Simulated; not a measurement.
The lithium ion Li2+, configuration 1s1. Method: scalar-relativistic Kohn-Sham, PBE, spin-polarised, spherical densities, finite nucleus; open shells are filled with parallel spins first; Fermi nuclear charge, rms radius 2.444 fm; computed with a radial shooting solver on a logarithmic mesh with Libxc functionals.

Radial electron density D(r) = 4 pi r^2 rho(r):

r (bohr)  D(r) (e/bohr)
0.021           0.04253
0.02275         0.04938
0.02445         0.05644
0.02649         0.06541
0.02846         0.07464
0.03083         0.08634
0.03314         0.09832
0.0359           0.1135
0.03858          0.1289
0.04179          0.1484
0.04491          0.1681
0.04865          0.1928
0.05228          0.2178
0.05664          0.2489
0.06086          0.2802
0.06593          0.3188
0.07085          0.3573
0.07676          0.4045
0.08249          0.4512
0.08864          0.5019
0.09603          0.5631
0.1032           0.6226
0.1118           0.6934
0.1201           0.7611
0.1301           0.8404
0.1399           0.9149
0.1515            1.000
0.1628            1.078
0.1764            1.165
0.1895            1.242
0.2053            1.325
0.2207            1.394
0.239             1.464
0.2569            1.517
0.2783            1.564
0.2991            1.593
0.324             1.608
0.3482            1.605
0.3771            1.582
0.4053            1.542
0.4356            1.484
0.4718            1.401
0.5071            1.310
0.5493            1.194
0.5903            1.079
0.6395           0.9450
0.6872           0.8217
0.7444           0.6868
0.8              0.5711
0.8667           0.4526
0.9314           0.3574
1.009            0.2664
1.084            0.1982
1.175            0.1375
1.262           0.09547
1.367           0.06091
1.469           0.03896
1.592           0.02253
1.711           0.01310
1.853          0.006753
1.991          0.003513

D(r) has 1 maximum, at r = 0.332 bohr.

The calculation behind this needed 0.02 s of wall time on one thread (processor not recorded).
